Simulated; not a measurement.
Species: neutral chromium. Configuration: [Ar] 4s(up 0.5, down 0.5) 3d(up 3, down 2) (fractional occupations, a model configuration).

Calculated with a radial shooting solver on a logarithmic mesh with Libxc functionals: scalar-relativistic Kohn-Sham, PBE, spin-polarised, spherical densities, point nucleus.

Energy parts (eV):
total: -28586.510
kinetic: 28875.924
electron-nucleus: -68219.082
Hartree: 12079.624
exchange-correlation: -1322.977

Orbitals (lengths in bohr, moments of r in powers of bohr):
| orbital | occ. | eigenvalue (eV) | <1/r> | <r^4> |
|---|---|---|---|---|
| 1s up | 1 | -5880.923 | 23.88 | 0.00007591 |
| 1s down | 1 | -5880.927 | 23.88 | 0.00007591 |
| 2s up | 1 | -667.2692 | 5.051 | 0.01808 |
| 2s down | 1 | -666.9327 | 5.053 | 0.01805 |
| 2p up | 3 | -560.7822 | 4.951 | 0.01416 |
| 2p down | 3 | -560.5255 | 4.953 | 0.01412 |
| 3s up | 1 | -74.4061 | 1.566 | 1.443 |
| 3s down | 1 | -73.4965 | 1.565 | 1.448 |
| 3p up | 3 | -45.8524 | 1.425 | 2.169 |
| 3p down | 3 | -44.9568 | 1.424 | 2.187 |
| 3d up | 3 | -3.2610 | 0.9744 | 36.01 |
| 3d down | 2 | -2.5112 | 0.9508 | 50.39 |
| 4s up | 0.5 | -4.1194 | 0.3822 | 320.7 |
| 4s down | 0.5 | -3.8833 | 0.3733 | 354.3 |

The highest occupied level is 3d down at -2.511 eV. Spin moment in Bohr magnetons: 1. The density falls to 0.001 e/bohr^3 at r = 4.49 bohr. Summed over all electrons, <r^2> = 39.68 bohr^2, which gives a Langevin (diamagnetic) susceptibility term of -31.4 x 10^-6 cm^3/mol.

Run time: the run behind this took 0.26 s of wall time on one thread (processor not recorded).
